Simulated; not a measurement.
Pa III, configuration [Rn] 5f2 6f1 (not the ground configuration).

Method: scalar-relativistic Kohn-Sham, PBE, spin-unpolarised, spherical densities, finite nucleus; Fermi nuclear charge, rms radius 5.6995 fm; computed with a radial shooting solver on a logarithmic mesh with Libxc functionals.

Energy parts (Ry):
total: -54379.0714
kinetic: 63588.1729
electron-nucleus: -137219.9668
Hartree: 20176.6950
exchange-correlation: -923.9725

Orbitals (lengths in bohr, moments of r in powers of bohr; r(max) is where P^2 peaks):
| orbital | occ. | eigenvalue (Ry) | <1/r> | r(max) |
|---|---|---|---|---|
| 1s | 2 | -8298.434 | 120.2 | 0.008291 |
| 2s | 2 | -1546.339 | 28.33 | 0.04913 |
| 2p | 6 | -1290.561 | 23.82 | 0.04184 |
| 3s | 2 | -389.8842 | 10.46 | 0.1390 |
| 3p | 6 | -318.6311 | 9.182 | 0.1414 |
| 3d | 10 | -255.5442 | 8.530 | 0.1156 |
| 4s | 2 | -99.54202 | 4.558 | 0.3097 |
| 4p | 6 | -76.24112 | 4.023 | 0.3304 |
| 4d | 10 | -52.36029 | 3.633 | 0.3337 |
| 4f | 14 | -26.91688 | 3.287 | 0.2908 |
| 5s | 2 | -22.89291 | 2.044 | 0.6464 |
| 5p | 6 | -15.74367 | 1.765 | 0.7179 |
| 5d | 10 | -8.11397 | 1.457 | 0.8151 |
| 5f | 2 | -1.42044 | 0.8871 | 1.108 |
| 6s | 2 | -4.61919 | 0.8733 | 1.384 |
| 6p | 6 | -2.89158 | 0.7045 | 1.646 |
| 6f | 1 | -0.44861 | 0.2017 | 5.627 |

The highest occupied level is 6f at -6.104 eV. Summed over all electrons, <r^2> = 94.02 bohr^2, which gives a Langevin (diamagnetic) susceptibility term of -74.5 x 10^-6 cm^3/mol. The electron density at the nucleus is 6.298e+06 e/bohr^3 (large components only).

Time and hardware: the run behind this took 0.33 s on one thread (processor not recorded).
